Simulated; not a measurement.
The numbers below are computed, except where a source is named.
Species: the zinc ion Zn4+. Configuration: [Ne] 3s2 3p5.75 3d8 4p0.25 (fractional occupations, a model configuration). Code: a radial shooting solver on a logarithmic mesh with Libxc functionals. Model: scalar-relativistic Kohn-Sham, RPBE, spin-polarised, spherical densities, finite nucleus; open shells are filled with parallel spins first; Fermi nuclear charge, rms radius 3.9283 fm.

Unscreened Slater integrals over Kohn-Sham orbitals (eV). They are taken over the spin-up orbitals.

\begin{tabular}{lr}
integral & value \\ \hline
F0(4p,4p) & 11.720 \\
F2(4p,4p) & 6.2607 \\
F0(4p,3d) & 14.964 \\
F2(4p,3d) & 3.6070 \\
G1(4p,3d) & 1.3538 \\
G3(4p,3d) & 1.2322 \\
F0(4p,3p) & 15.108 \\
F2(4p,3p) & 3.3071 \\
G0(4p,3p) & 0.87126 \\
G2(4p,3p) & 1.0190 \\
F0(4p,3s) & 15.152 \\
G1(4p,3s) & 0.98803 \\
F0(3d,3d) & 32.919 \\
F2(3d,3d) & 15.579 \\
F4(3d,3d) & 9.7623 \\
F0(3d,3p) & 34.005 \\
F2(3d,3p) & 16.291 \\
G1(3d,3p) & 19.958 \\
G3(3d,3p) & 12.257 \\
F0(3d,3s) & 34.535 \\
G2(3d,3s) & 15.242 \\
F0(3p,3p) & 35.443 \\
F2(3p,3p) & 17.774 \\
F0(3p,3s) & 35.988 \\
G1(3p,3s) & 23.846 \\
F0(3s,3s) & 36.587 \\
\end{tabular}

Derived for the open shells (J is the average intra-shell exchange parameter used in DFT+U). 3p: J = F2/5 = 3.555 eV. 3d: Racah B = F2/49 - 5 F4/441 = 0.2073 eV, C = 35 F4/441 = 0.7748 eV, C/B = 3.74, F4/F2 = 0.627, J = (F2 + F4)/14 = 1.810 eV. 4p: J = F2/5 = 1.252 eV.

Time and hardware: the run behind this took 0.15 s of wall time on one thread (processor not recorded).
